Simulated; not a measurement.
Reactions of C2H5BClF, SMILES `BC(F)CCl`.

Isolated molecules relaxed with PBE0-D4/def2-TZVP; ΔE leaves out vibrations. CBS: MP2 limit from def2 TZ/QZ plus the TZ coupled-cluster correction, frozen cores. This one scheme is used for every species, atoms too. Functionals use def2-TZVPP. No spin–orbit coupling; open shells (•) take unrestricted orbitals. Spin–orbit coupling would lower the free atoms: a little for B, C, Cl, F. Bonds to Br are less sure, by a few kJ/mol each and by 10 to 20 or more in all where they break to atoms, as the def2 sets lack core-valence functions. Scalar relativity is left out up to krypton. One conformer a species, not always the lowest. Close contacts that the SMILES don't draw, and that count in the energies: Cl···B 2.39 Å in `CBC(F)Cl`.

```
                                             reaction  r2SCAN-D4 (kJ/mol)  HF/CBS(def2) (kJ/mol)  PBE-D4 (kJ/mol)
`BC(F)CCl` + `FC1N[SiH2]1` → `BN1[SiH2]C1F` + `FCCCl`                -140                   -149             -138
            `BC(F)CCl` + `C#CO` → `BC(F)OC#C` + `CCl`                  35                     22               35
             `BC(F)CCl` → B• + 2 C• + Cl• + F• + 5 H•                3646                   2705             3714
                        `BC(F)CCl` → `BCCl` + `[CH]F`                 386                    316              380
                              `BC(F)CCl` → `CBC(F)Cl`                 -78                    -46              -79
                `BC(F)CCl` + `C=N` → `BN=C` + `FCCCl`                -142                   -120             -145
                      `BC(F)CCl` + H₂ → `BCCCl` + H–F                -104                   -116             -104
`BC(F)CCl` + `C[SiH2]CBr` → `B[SiH2]CBr` + `CC(F)CCl`                  44                     39               41
                      `BC(F)CCl` + H₂ → `FCCCl` + BH₃                 -14                    -53              -11
    `BC(F)CCl` + `CN[SiH2]N` → `BN[SiH2]NC` + `FCCCl`                -149                   -152             -149
```

Q: Give the CCSD(T)/CBS values in the same order. (Estimate.)

A: Computed: -143, 36, 3612, 365, -65, -127, -120, 40, -23, -152 kJ/mol.

Largest T1 diagnostic: 0.018, for `[CH]F`.

Wall times of runs on species here (2 to 14 atoms): PBE-D4/def2-TZVPP single point (21 runs), 0.1 to 3 s each on 2 to 4 threads; r2SCAN-D4/def2-TZVPP single point (21 runs), 0.2 to 5.5 s each on 2 to 4 threads; PBE0-D4/def2-TZVP relaxation (21 runs), 0.15 to 85 s each on 2 to 4 threads; CCSD(T)/def2-TZVPP single point (21 runs), 0.1 s to 4.5 min each on 2 to 4 threads, plus one NVIDIA H100 GPU for one of the runs. They ran on various AMD EPYC, Arm Neoverse and Intel Xeon processors (where recorded). Some hosts and some GPUs were shared, and the program was a development build.
